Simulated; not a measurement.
Gas-phase electronic energies from the program, PBE0-D4/def2-TZVP geometries. CCSD(T)/CBS adds triple-zeta CCSD(T) − MP2 to the extrapolated MP2 energy (def2 sets, frozen cores). Functionals use def2-TZVPP. B3LYP here is the variant with VWN-RPA as its local correlation; programs differ in this. Elements past krypton have def2 core potentials. For I, Ti outer-core shells are correlated without core-valence functions, which leaves a few kJ/mol of doubt a bond. Scalar relativity is left out up to krypton. One conformer a species, not always the lowest.

`CC1=CC(C(F)(F)F)=[O+][Ti-]([F])([F])([Cl])[O]1` + `[OH][Ti]([OH])([OH])[I]` → `[F][Ti]([F])([Cl])[I]` + `CC1=CC(C(F)(F)F)=[O+][Ti-]([OH])([OH])([OH])[O]1`  (redistribution)

`CC1=CC(C(F)(F)F)=[O+][Ti-]([F])([F])([Cl])[O]1`:

Z-matrix (Å, degrees):
```
Ti
O 1 1.949
F 1 1.747 2 126.5
Cl 1 2.195 2 116.7 3 -163.7
C 1 2.986 2 17.7 3 -83.2
F 1 1.753 2 86.3 3 96.5
O 1 2.038 2 80.7 3 -77.9
C 5 1.531 1 140.3 2 -4.4
C 5 1.367 1 99.2 2 177.3
C 7 1.254 1 136.2 2 -6.4
F 8 1.329 5 110.1 1 -57.3
F 8 1.333 5 111.9 1 -177.6
F 8 1.330 5 110.0 1 62.2
H 9 1.078 5 120.1 1 178.3
C 10 1.489 7 117.3 1 -175.2
H 15 1.092 10 109.1 7 -53.8
H 15 1.093 10 108.6 7 62.4
H 15 1.088 10 112.4 7 -176.2
```

`[OH][Ti]([OH])([OH])[I]`:

Z-matrix (Å, degrees):
```
Ti
O 1 1.782
O 1 1.774 2 110.0
O 1 1.776 2 108.8 3 123.9
I 1 2.604 2 110.6 3 -118.2
H 2 0.960 1 129.6 3 25.5
H 3 0.957 1 139.6 2 140.8
H 4 0.958 1 135.5 2 160.4
```

`[F][Ti]([F])([Cl])[I]`:

Z-matrix (Å, degrees):
```
Ti
F 1 1.734
Cl 1 2.169 2 109.8
I 1 2.541 2 109.2 3 119.8
F 1 1.733 2 109.5 3 -120.7
```

`CC1=CC(C(F)(F)F)=[O+][Ti-]([OH])([OH])([OH])[O]1`:

Cartesian coordinates in Å:
```
C 1.376 2.736 -0.150
C 0.752 1.383 -0.071
C 1.546 0.234 0.112
C 0.947 -1.001 0.183
C 1.810 -2.251 0.383
F 1.455 -2.879 1.504
F 3.110 -1.968 0.466
F 1.639 -3.096 -0.634
O -0.287 -1.265 0.101
Ti -1.948 -0.091 -0.163
O -2.497 0.460 -1.794
O -2.791 -1.686 -0.073
O -2.768 0.768 1.200
O -0.497 1.326 -0.175
H 2.460 2.699 -0.059
H 1.099 3.197 -1.101
H 0.960 3.362 0.642
H 2.617 0.322 0.197
H -3.127 -0.059 -2.299
H -2.372 -2.540 0.049
H -3.484 0.347 1.681
```

CCSD(T)/CBS gives +3.6 kcal/mol.

Problem. Another level gave +4.5 kcal/mol. Which?
A. B3LYP-D4/def2-TZVPP
B. SCS-MP2/def2-TZVPP
C. ωB97X-V/def2-TZVPP
D. HF/def2-TZVPP

Solution. C. ωB97X-V 4.5, B3LYP-D4 3.5, SCS-MP2/def2-TZVPP 2.5, HF/def2-TZVPP 7.6 kcal/mol.

Largest T1 diagnostic among the species: 0.023, so the coupled-cluster value is less sure than usual.

From PBE to PBE0 (25 % exact exchange), in def2-TZVPP and without D4, ΔE moves by +1.3 kcal/mol. In def2-TZVPP, CCSD(T) changes the Hartree–Fock value by −4.4 kcal/mol (the triples alone add −1.1 kcal/mol) and MP2 changes it by −5.4 kcal/mol. At CCSD(T), def2-SVP lies +1.0 kcal/mol from the extrapolated value and def2-TZVPP −0.4 kcal/mol.

CCSD(T)/CBS has its own doubt, a few kJ/mol and more with outer-core shells, so smaller differences from it don't rank the levels.

Wall times of runs on species here (5 to 21 atoms): PBE0-D4/def2-TZVPP single point (4 runs), 1.9 to 2.5 s each on 2 to 11 threads, plus one NVIDIA H100 GPU for 3 of the runs; B3LYP-D4/def2-TZVPP single point (4 runs), 2.6 to 3.2 s each on 2 to 11 threads, plus one NVIDIA H100 GPU for 3 of the runs; wB97X-V/def2-TZVPP single point (4 runs), 2.3 to 4.6 s each on 2 to 11 threads, plus one NVIDIA H100 GPU for 3 of the runs; PBE0-D4/def2-TZVP relaxation (4 runs), 14 to 28 s each on 2 to 11 threads, plus one NVIDIA H100 GPU for 3 of the runs; PBE0-D4/def2-TZVP vibrational analysis (2 runs), 44 to 55 s each on 2 to 4 threads, plus one NVIDIA H100 GPU for one of the runs; CCSD(T)/def2-TZVPP single point (4 runs), 4.7 s to 1.9 min each on 2 to 11 threads, plus one NVIDIA H100 GPU for 3 of the runs. They ran on AMD EPYC 7R13 or Intel Xeon 6985P-C (where recorded). Some hosts and some GPUs were shared, and the program was a development build.
